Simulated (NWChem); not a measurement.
```csv
,SMILES,formula,geometry optimised at
A,[I][Zn][NH2],ZnNH2I,PBE0/def2-SVP
B,[OH][Bi]([OH])[OH],BiH3O3,PBE0/def2-SVP
C,[OH][Ti](=[S])[Cl],TiHSOCl,PBE0/def2-SVP
D,[OH][Bi]([F])[F],BiHOF2,PBE-D3(BJ)/def2-SVP
```

### Question
Rank by static isotropic polarisability, lowest first, as NWChem gives it at B3LYP/def2-SVPD; def2 core potentials past Kr. Flexible species stand in one conformer each, which need not be the lowest.

### Answer
D (46.7 bohr³), B (57.6 bohr³), A (70.6 bohr³), C (74.9 bohr³)
